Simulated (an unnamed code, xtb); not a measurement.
## C5H9BrSi: 4 structures ranked

4 gas-phase structures of C5H9BrSi, from a drawn sample of its isomers (lower ones may exist). Each was relaxed with GFN2-xTB:

A. `BrC1=CCCC[SiH2]1`, a singlet
B. `CC1=CC[Si@H](Br)C1`, a singlet
C. `C[Si]1(Br)CC=CC1`, a singlet
D. `Br[SiH2]C1=CCCC1`, a singlet

Task: Make a reasoned guess at their ranking by r2SCAN-D4/def2-SVP single-point energy.

Result: Calculated order at r2SCAN-D4/def2-SVP: C (0.0), B (6.5), D (17.3), A (41.7) kcal/mol.

Energies above the lowest of each column, in kcal/mol; the last columns are at PBE0-D3(BJ)/def2-SVP geometries and were run for some of them only (a dash: not run or not comparable):

| structure | GFN2-xTB | HF/STO-3G | r2SCAN-D4/def2-SVP | PBE0-D3(BJ)/def2-SVP | CCSD(T)/def2-SVP + ΔMP2/def2-TZVPP |
| --- | --- | --- | --- | --- | --- |
| C | 16.7 | 0.0 | 0.0 | 0.0 | 0.0 |
| B | 6.1 | 7.1 | 6.5 | 6.3 | 7.8 |
| D | 0.0 | 16.6 | 17.3 | 16.7 | 17.7 |
| A | 36.6 | 38.5 | 41.7 | – | – |

CCSD(T)/def2-SVP + ΔMP2/def2-TZVPP puts C lowest of those it was run on; GFN2-xTB picks D. Flexible structures stand in one conformer each, not always the lowest. Frequencies (GFN2-xTB) were run for B, C, D alone. The ΔMP2 step shifts differences by up to 5.1 kcal/mol, which makes them less sure. ΔMP2 is the change of the MP2 energy from the smaller to the larger basis.

Over these structures GFN2-xTB departs from r2SCAN-D4/def2-SVP by 9.6 kcal/mol on average once a common shift is removed. The r2SCAN-D4/def2-SVP energy: about 2.8 s on a shared host (unnamed code).

Hardware used for the timed runs behind this: 4 threads of Arm Neoverse V1. The machines were shared with other jobs. The unnamed code was a development build.
